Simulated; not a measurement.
All-electron atom: Mg8+ in [He] 2s2. Calculated with a radial shooting solver on a logarithmic mesh with Libxc functionals: Dirac Kohn-Sham, PBEsol, spin-unpolarised, spherical densities, finite nucleus; Fermi nuclear charge, rms radius 3.057 fm.

Unscreened Slater integrals over Kohn-Sham orbitals (eV). Large and small components are both included. Empty in this configuration: 2p1/2.

integral,value
"F0(2s1/2,2s1/2)",42.938
"F0(2s1/2,1s1/2)",60.087
"G0(2s1/2,1s1/2)",5.6909
"F0(2s1/2,2p1/2)",45.379
"G1(2s1/2,2p1/2)",26.241
"F0(1s1/2,1s1/2)",197.12
"F0(1s1/2,2p1/2)",66.892
"G1(1s1/2,2p1/2)",11.302
"F0(2p1/2,2p1/2)",49.170

Run time: the run behind this needed 0.04 s of wall time on one thread (processor not recorded).
